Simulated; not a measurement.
Starting geometry of a relaxation: C2H10Si2 (intended: SMILES CC[SiH2][SiH3]), torsions set: C1-C2-Si3-Si4 = -120 deg, H5-C1-C2-Si3 = -60 deg, C2-Si3-Si4-H12 = 120 deg.

```xyz
14

C     -0.2030     1.2863    -1.6695
C     -0.6506     0.9149    -0.2616
Si     0.7237     0.0607     0.6850
Si     0.0788    -1.9887     1.2994
H      0.6671     1.9734    -1.6115
H     -1.0224     1.8009    -2.2146
H      0.1005     0.3773    -2.2316
H     -0.9415     1.8348     0.2879
H     -1.5282     0.2368    -0.3142
H      1.9232    -0.0308    -0.1604
H      1.0363     0.8431     1.8898
H      0.9868    -2.9816     0.7067
H     -1.2931    -2.2310     0.8294
H      0.1224    -2.0962     2.7651
```
Charge 0, spin multiplicity 1.

Describe the outcome of relaxing it with PBE0/def2-TZVP, restricted as run.

After 33 energy evaluations the energy has fallen by 6.78 kcal/mol and the intended bonds are there. The end point (C1): minimum. The set torsions now read -62, -59, 61°.

Final geometry:
```xyz
14

C     -0.2050     0.8498    -1.6908
C     -0.5146     1.2484    -0.2510
Si     0.5098     0.3345     1.0405
Si     0.1503    -1.9827     1.0102
H      0.8459     1.0237    -1.9362
H     -0.8069     1.4217    -2.4016
H     -0.4082    -0.2094    -1.8686
H     -0.3404     2.3203    -0.1072
H     -1.5735     1.0823    -0.0263
H      1.9613     0.5889     0.8052
H      0.1804     0.8396     2.4047
H      0.5340    -2.5762    -0.3008
H     -1.2871    -2.2927     1.2498
H      0.9538    -2.6481     2.0719
```

On the way the run lingered on a plateau 2.58 kcal/mol above its end. Bonds are judged by distance (1.2 times the sum of covalent radii, 1.32 for bridging hydrogen, 1.5 where pieces are held stiffly; atoms across a flat four-ring of two O, N, S or halogen bridges, and doubly bridged s-block atoms, are not joined).
